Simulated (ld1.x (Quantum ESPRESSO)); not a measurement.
## Logarithmic derivatives: berkelium, PAW

- Element: berkelium (Bk)
- Generator: ld1.x (Quantum ESPRESSO) 7.5
- Type: PAW
- Functional: PBE
- Relativity: fully relativistic
- Frozen core: [Xe] 4f14 5d10
- Valence charge: 19
- Reference configuration: 5f8 6s2 6p6 6d1 7s2 7p0
- Partial waves: 6s (bound): rcut 1.65, rcutus 1.75 bohr; 7s (bound): rcut 1.65, rcutus 1.75 bohr; 6p (bound): rcut 2.60, rcutus 4.70 bohr; 7p (bound, empty): rcut 2.60, rcutus 4.70 bohr; 6d (bound): rcut 1.75, rcutus 2.25 bohr; 6d channel at 0.3 Ry: rcut 1.75, rcutus 2.25 bohr; 5f (bound): rcut 1.65, rcutus 1.75 bohr; 5f channel at 3.05 Ry: rcut 1.65, rcutus 1.75 bohr
- Local potential: all-electron potential smoothed inside 2.95 bohr (lloc = -1)
- Core correction: Bessel-smoothed model core inside 1.75 bohr
- Augmentation charge: PSQ, inside the norm-conserving radii

Open shells are filled in proportion to 2j + 1 (rel_dist='average').

The phase is arctan(r·u′/u) with u = r·R(r), unwrapped; energies in Ry, scanned from -6 to 5 Ry. A pole is an energy at which the radial function vanishes at the test radius. The pseudo phase is shifted by a multiple of π to meet the all-electron one at the reference energy, and phase errors are pseudo minus all-electron; the curves can meet again beyond the range given. Levels narrower than the energy grid can be missing from the lists of poles.

Task: For each channel, where are the poles, and over which energies does the pseudopotential scatter like the atom?

Result:

| channel | radius (bohr) | reference energy (Ry) | poles, all-electron | poles, pseudo | unbroken range about the reference energy with phases within 0.05 rad | phase error 1 Ry above the reference energy (rad) |
| --- | --- | --- | --- | --- | --- | --- |
| s | 5.11 | -0.34 | -0.14, 1.88 | -0.15, 1.68, 3.55 | below 0.6 | -0.133 |
| p1/2 | 5.11 | -0.12 | 0.27, 2.41 | 0.27, 2.52 | below 1.1 | +0.001 |
| p3/2 | 5.11 | -0.07 | 0.52, 2.86 | 0.49, 2.54 | below 0.9 | -0.045 |
| d3/2 | 5.11 | -0.17 | -0.09, 1.42, 4.01 | -0.09, 1.42, 4.00 | the whole range | -0.000 |
| d5/2 | 5.11 | -0.13 | -0.02, 1.50, 4.12 | -0.02, 1.50, 4.11 | the whole range | -0.000 |
| f5/2 | 5.11 | -0.61 | 1.16, 3.12 | 1.16, 3.12 | below 2.0 | +0.008 |
| f7/2 | 5.11 | -0.49 | 1.17, 3.15 | 1.18, 3.15 | below 2.0 | +0.017 |

The ghost test of this file was not conclusive.

Phases in the p1/2 channel:

```
E (Ry)  all-electron  pseudo
 -6.00         1.490   1.490
 -5.48         1.486   1.486
 -4.96         1.481   1.481
 -4.44         1.476   1.476
 -3.92         1.469   1.469
 -3.40         1.461   1.461
 -2.88         1.451   1.451
 -2.36         1.437   1.437
 -1.84         1.417   1.417
 -1.32         1.383   1.383
 -0.80         1.306   1.306
 -0.28         0.770   0.769
  0.24        -1.553  -1.554
  0.76        -1.811  -1.811
  1.28        -3.761  -3.674
  1.80        -4.585  -4.569
  2.32        -4.699  -4.686
  2.84        -4.770  -4.751
  3.36        -4.879  -4.832
  3.88        -5.913  -5.186
  4.40        -7.668  -7.607
  4.92        -7.788  -7.784
```

Cost: the run behind this took 3.5 s of wall time on one thread (processor not recorded).
